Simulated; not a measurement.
`CN(C)[NH][Ga]([CH3])[CH3]`, 20 atoms. Total charge 0; spin multiplicity 1. Correlated methods include outer-core shells of Ga, which these sets cover unevenly. Scalar relativity is left out up to krypton. All runs use 2 threads of an AMD EPYC 7R13 on a shared host and a share of an NVIDIA H100 80 GB. Correlated methods freeze the cores. Open-shell runs search over several starts.

How many basis functions does each run have, and how long does it take? UKS B2PLYP (frozen core)/def2-TZVPP energy of the cation; UKS ωB97M-V/def2-TZVPP energy of the cation; RKS ωB97X-V/def2-TZVPP energy; UKS ωB97X-V/def2-TZVPP energy of the cation; UHF-MP2/def2-TZVPP energy of the cation; RKS ωB97M-V/def2-QZVPP energy; RKS PBE0-D4/def2-QZVPP energy; UHF-MP2/def2-QZVPP energy of the cation; UKS PBE0-D4/def2-TZVPP energy of the cation; RHF-MP2/def2-QZVPP energy; RKS PBE-QIDH (frozen core)/def2-TZVPP energy; UKS r2SCAN-D4/def2-TZVPP energy of the cation. (An estimate is asked.)

The program gave: Other jobs shared the machine, so times are rough.

```
                                level                   job  functions  wall time  peak host memory (GiB)
RKS PBE-QIDH (frozen core)/def2-TZVPP                energy        416        4 s                     1.9
               RKS PBE0-D4/def2-QZVPP                energy        821      4.1 s                     1.4
               RKS ωB97X-V/def2-TZVPP                energy        416      4.3 s                       1
  UKS B2PLYP (frozen core)/def2-TZVPP  energy of the cation        416      6.5 s                       2
               RKS ωB97M-V/def2-QZVPP                energy        821        7 s                     1.5
               UKS PBE0-D4/def2-TZVPP  energy of the cation        416      7.5 s                       1
                   UHF-MP2/def2-TZVPP  energy of the cation        416        8 s                    0.94
               UKS ωB97X-V/def2-TZVPP  energy of the cation        416       11 s                     1.2
             UKS r2SCAN-D4/def2-TZVPP  energy of the cation        416       11 s                     1.1
               UKS ωB97M-V/def2-TZVPP  energy of the cation        416       14 s                     1.3
                   RHF-MP2/def2-QZVPP                energy        821       15 s                     1.5
                   UHF-MP2/def2-QZVPP  energy of the cation        821       35 s                     7.5
```
